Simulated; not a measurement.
Lr III, 101 electrons, occupied as [Rn] 5f14 7s1.

All-electron calculation, scalar-relativistic Kohn-Sham, r2SCAN, spin-polarised, spherical densities, finite nucleus; open shells are filled with parallel spins first (spin-orbit coupling, left out, can overturn this in heavy ions); meta-GGA in the generalised Kohn-Sham scheme; Fermi nuclear charge, rms radius 5.95 fm (estimated from 0.836 A^(1/3) + 0.57 fm). Program: a radial shooting solver on a logarithmic mesh with Libxc functionals.

Energy parts (hartree):
part                       energy
total                 -37495.9036
kinetic                46614.4081
electron-nucleus      -97187.2069
Hartree                13658.5252
exchange-correlation    -581.6301

Orbitals (lengths in bohr, moments of r in powers of bohr; <r^-3> diverges for s and p1/2):
| orbital | occ. | eigenvalue (hartree) | <r> | <r^-3> |
|---|---|---|---|---|
| 1s up | 1 | -5656.624 | 0.01142 | - |
| 1s down | 1 | -5656.624 | 0.01142 | - |
| 2s up | 1 | -1108.797 | 0.04789 | - |
| 2s down | 1 | -1108.797 | 0.04789 | - |
| 2p up | 3 | -878.2309 | 0.04633 | 78170 |
| 2p down | 3 | -878.2307 | 0.04633 | 78170 |
| 3s up | 1 | -290.7531 | 0.1240 | - |
| 3s down | 1 | -290.7530 | 0.1240 | - |
| 3p up | 3 | -228.1679 | 0.1311 | 19880 |
| 3p down | 3 | -228.1678 | 0.1311 | 19880 |
| 3d up | 5 | -183.0538 | 0.1202 | 1955 |
| 3d down | 5 | -183.0536 | 0.1202 | 1955 |
| 4s up | 1 | -79.51298 | 0.2657 | - |
| 4s down | 1 | -79.51245 | 0.2657 | - |
| 4p up | 3 | -59.12641 | 0.2913 | 5549 |
| 4p down | 3 | -59.12579 | 0.2913 | 5549 |
| 4d up | 5 | -41.84490 | 0.3010 | 508.6 |
| 4d down | 5 | -41.84423 | 0.3010 | 508.6 |
| 4f up | 7 | -24.73712 | 0.2898 | 117.8 |
| 4f down | 7 | -24.73661 | 0.2898 | 117.8 |
| 5s up | 1 | -19.09511 | 0.5373 | - |
| 5s down | 1 | -19.09470 | 0.5373 | - |
| 5p up | 3 | -12.54534 | 0.6115 | 1446 |
| 5p down | 3 | -12.54501 | 0.6115 | 1446 |
| 5d up | 5 | -6.53166 | 0.7026 | 113.0 |
| 5d down | 5 | -6.53081 | 0.7026 | 113.0 |
| 5f up | 7 | -1.04966 | 0.9846 | 14.83 |
| 5f down | 7 | -1.04704 | 0.9814 | 14.87 |
| 6s up | 1 | -3.25924 | 1.176 | - |
| 6s down | 1 | -3.25917 | 1.176 | - |
| 6p up | 3 | -1.73253 | 1.496 | 219.5 |
| 6p down | 3 | -1.72917 | 1.486 | 221.7 |
| 7s up | 1 | -0.68800 | 3.003 | - |
| 7s down | 0 | -0.61518 | 3.032 | - |

The highest occupied level is 7s up at -18.721 eV. The electron density at the nucleus is 1.781e+07 e/bohr^3 (large components only). Summed over all electrons, <r^2> = 56.81 bohr^2, which gives a Langevin (diamagnetic) susceptibility term of -45 x 10^-6 cm^3/mol.

Time and hardware: the calculation behind this needed 0.31 s of wall time on one thread (processor not recorded).
